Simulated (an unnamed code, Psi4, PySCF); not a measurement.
CH9BO3Si2 (SMILES COB(O[SiH3])O[SiH3]), singlet, geometry from GFN2-xTB, atoms displaced at random by about 0.03 Å a coordinate. Base run: R2SCAN/STO-3G, gradient (PySCF).

The PySCF input:
```python
from pyscf import gto, scf, dft

mol = gto.Mole()
mol.atom = '''
    B     0.10504957   -0.03492235    0.11944706
    O     1.10608303    0.77756899    0.35048475
    C     1.26170198    2.11135691   -0.15827657
    H     0.35498953    2.57040005   -0.13175524
    H     1.95111296    2.64672275    0.37558804
    H     1.65463411    1.93981328   -1.16482230
    O     0.09709179   -1.21828047    0.66089098
    Si    0.92202975   -2.12120695    1.78598149
    H     2.32674140   -2.34601394    1.23587514
    H     0.12377036   -3.39852362    1.67023077
    H     0.97243835   -1.52902646    2.95581339
    O    -0.87511207    0.20545756   -0.77229716
    Si   -1.87539293    1.11614656   -1.80583188
    H    -0.91924570    1.91002310   -2.73683627
    H    -2.65466742    1.99460586   -0.92531934
    H    -2.54381726    0.13818879   -2.49313156
'''
mol.basis = 'sto-3g'
mol.verbose = 3
mol.build()

mf = dft.RKS(mol)
mf.xc = 'r2scan'
mf.kernel()
g = mf.nuc_grad_method()
grad = g.kernel()
```

Programs used: unnamed code, Psi4, PySCF; a row that names a program was run with it.

The coordinate followed is y of atom 15.

Variants of this job, named by their change:

```json
[
 {"change": "base", "dE/dx (Eh/bohr)": "0.002370", "net force (Eh/bohr)": "0.003571"},
 {"change": "grids.level = 1; grid_response = off", "dE/dx (Eh/bohr)": "0.002384", "net force (Eh/bohr)": "0.004453"},
 {"change": "grids.level = 5; grid_response = on", "dE/dx (Eh/bohr)": "0.002370", "net force (Eh/bohr)": "0.000000"},
 {"change": "density fitting = on", "dE/dx (Eh/bohr)": "0.002352", "net force (Eh/bohr)": "0.003571"},
 {"change": "code = psi4", "dE/dx (Eh/bohr)": "0.002352", "net force (Eh/bohr)": "0.000762"},
 {"change": "conv_tol = 1e-6", "dE/dx (Eh/bohr)": "0.002370", "net force (Eh/bohr)": "0.003572"},
 {"change": "conv_tol = 1e-4", "dE/dx (Eh/bohr)": "0.002372", "net force (Eh/bohr)": "0.003569"},
 {"change": "code = unnamed", "dE/dx (Eh/bohr)": "0.002369", "net force (Eh/bohr)": "0.000000"},
 {"change": "finite difference step (bohr) = 0.05; conv_tol = 1e-11", "dE/dx (Eh/bohr)": "0.002353", "net force (Eh/bohr)": "-"},
 {"change": "finite difference step (bohr) = 1e-4; conv_tol = 1e-11", "dE/dx (Eh/bohr)": "0.002370", "net force (Eh/bohr)": "-"},
 {"change": "finite difference step (bohr) = 1e-5; conv_tol = 1e-11", "dE/dx (Eh/bohr)": "0.002370", "net force (Eh/bohr)": "-"},
 {"change": "conv_tol = 1e-11", "dE/dx (Eh/bohr)": "0.002370", "net force (Eh/bohr)": "0.003571"}
]
```

The net force is zero for an exact gradient.
